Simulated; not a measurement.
# What each rung costs, and what it gives

Saddle point of CH9BN2, singlet (BNH₄ ([BH2][NH2]) + CH₅N ([CH3][NH2]) → CH₆BN ([BH2][NH][CH3]) + NH₃ (still joined by a long B–N bond); bonds formed: N2–H5; dative contacts that become bonds: B1–N6; bonds broken: H5–N6; bonds weakened to dative contacts: B1–N2), PBE0-D4/def2-TZVP structure:

```
13
angstrom
B -0.6344 -0.6708 0.5393
N 0.6912 -1.5597 0.3764
H -1.4331 -0.8925 -0.3409
H -1.0735 -0.7314 1.6641
H 1.0173 -0.3324 0.2259
N 0.1635 0.6843 0.2810
C -0.1231 1.4638 -0.9100
H 0.7359 -2.1820 -0.4186
H 1.0231 -2.0421 1.2002
H 0.2300 1.2793 1.0967
H -1.1185 1.9196 -0.8759
H -0.0956 0.8082 -1.7831
H 0.6172 2.2558 -1.0552
```

Barriers are electronic and count from the start structure reached by relaxing down the imaginary mode.

Program: an electronic-structure code. Basis: as named in each row. Cores are frozen in the correlated methods. B3LYP uses VWN-RPA correlation. Extrapolation: Hartree–Fock as exp(−7.88 √X), correlation as X^−2.97.

Times are rough, for one single point on 4 threads of a shared host (Arm Neoverse V1).

The estimate by CCSD(T) at an estimated basis limit (MP2 extrapolated from triple and quadruple zeta, plus CCSD(T) − MP2 in triple zeta) is 21.83 kcal/mol.

```tsv
method	basis	time (s)	barrier (kcal/mol)	method less estimate
HF	STO-3G	under 1	18.30	-3.53
PBE-D4	STO-3G	under 1	-5.88	-27.70
SPW92	def2-SVP	under 1	9.32	-12.51
B3LYP-D4	6-31G	under 1	15.11	-6.72
PBE-D4	def2-SVP	under 1	12.75	-9.08
PBE0-D4	def2-SVP	under 1	15.65	-6.17
SPW92	def2-TZVPP	1	13.06	-8.77
PBE-D4	def2-TZVPP	2	16.14	-5.69
BLYP-D4	def2-TZVPP	2	18.65	-3.18
BHLYP-D4	def2-TZVPP	2	23.81	1.98
B3LYP-D4	def2-TZVPP	2	20.46	-1.37
PBE0-D4	def2-TZVPP	2	18.71	-3.12
CAM-B3LYP-D4	def2-TZVPP	2	20.88	-0.95
wB97M-V	def2-SVP	3	17.31	-4.52
r2SCAN0-D4	def2-TZVPP	3	20.33	-1.50
r2SCAN-D4	def2-TZVPP	4	18.60	-3.23
CCSD(T)	def2-SVP	4	19.58	-2.25
B2PLYP	def2-TZVPP	4	20.92	-0.91
PBE-QIDH	def2-TZVPP	4	20.55	-1.28
RPA on PBE	def2-TZVPP	4	21.02	-0.81
wB97X-V	def2-TZVPP	6	21.02	-0.81
wB97M-V	def2-TZVPP	7	21.02	-0.81
B97M-V	def2-TZVPP	8	21.84	0.02
MP2	def2-QZVPP	22	20.56	-1.27
CCSD(T)	def2-TZVPP	120	21.66	-0.17
```

All methods are single points on the PBE0-D4 structures; a negative value means that the method puts the saddle structure below the start.

No T1 diagnostic of these runs exceeds 0.010.

Labels in which every atom is bracketed show which atoms are joined, not bond orders.
